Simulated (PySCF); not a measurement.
Rn⁺: fine-structure interval

Rn⁺ [Xe] 4f14 5d10 6s2 6p5 [6p1/2^2 6p3/2^3, M_J = 3/2] → Rn⁺ [Xe] 4f14 5d10 6s2 6p5 [6p1/2^1 6p3/2^4, M_J = 1/2], as a difference of total energies. All numbers are calculated (PySCF 2.14, the two-component X2C-1e Hamiltonian, in x2c-QZVPPall-2c). Correlated levels: [Kr] 4d10 4f14 frozen; the 56 highest virtual spinors dropped. "Screened" scales the spin-orbit matrix elements by Boettger's factors to mimic the two-electron term; Breit and QED terms are absent.

```
                    method  fine-structure interval (cm⁻¹)
 GHF (screened spin-orbit)                           31319
GMP2 (screened spin-orbit)                           31113
     GHF (bare spin-orbit)                           32167
```
